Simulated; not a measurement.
Reactions of BH6NOSi, SMILES `NBO[SiH3]`.

Computed with an electronic-structure code on PBE0-D4/def2-TZVP structures; ΔE is electronic, products minus reactants. CCSD(T)/CBS is the MP2 limit (def2-TZVPP, def2-QZVPP) plus CCSD(T) − MP2 in def2-TZVPP, frozen cores. Elements past krypton have def2 core potentials. For Br, Ga, Se, Sn outer-core shells are correlated without core-valence functions, which leaves a few kJ/mol of doubt a bond. Scalar relativity is left out up to krypton. One conformer a species, not always the lowest.

Question: Order these by ΔE at CCSD(T)/CBS, lowest first. (Best estimate.)
A. `NBO[SiH3]` + `[SiH3][SeH]` → `NB[Se][SiH3]` + silanol
B. `NBO[SiH3]` + `C#CC(=C)[SiH3]` → `C=C([SiH3])BN` + `C#CO[SiH3]`
C. `NBO[SiH3]` + `N[CH](F)[SnH3]` → `NB(N)O[SiH3]` + `F[CH2][SnH3]`
D. `NBO[SiH3]` + dimethylamine → `CN(C)BN` + silanol
E. `NBO[SiH3]` + HBr → `NBBr` + silanol
F. `NBO[SiH3]` + `N[SiH2]B(F)F` → `NB[SiH2]N` + `FB(F)O[SiH3]`
G. `NBO[SiH3]` + `OCB(F)[SiH2]Cl` → `NB[SiH2]Cl` + `OCB(F)O[SiH3]`
H. `NBO[SiH3]` + `S[SiH2][GaH2]` → `NB(S)O[SiH3]` + `[SiH3][GaH2]`

Answer: C (-1.14 eV), G (-0.48 eV), F (-0.12 eV), H (+0.04 eV), D (+0.21 eV), E (+0.37 eV), A (+0.59 eV), B (+2.00 eV).

Largest T1 diagnostic: 0.013, for `[SiH3][GaH2]`.

Wall-clock times of runs on species here: PBE0-D4/def2-TZVP vibrational analysis (19 runs), 3.5 s to 3.3 min each. They ran on 2 to 4 threads of various AMD EPYC, Arm Neoverse and Intel Xeon processors (where recorded), plus one NVIDIA H100 GPU for one of the runs. Some shared hosts and GPUs; development build.
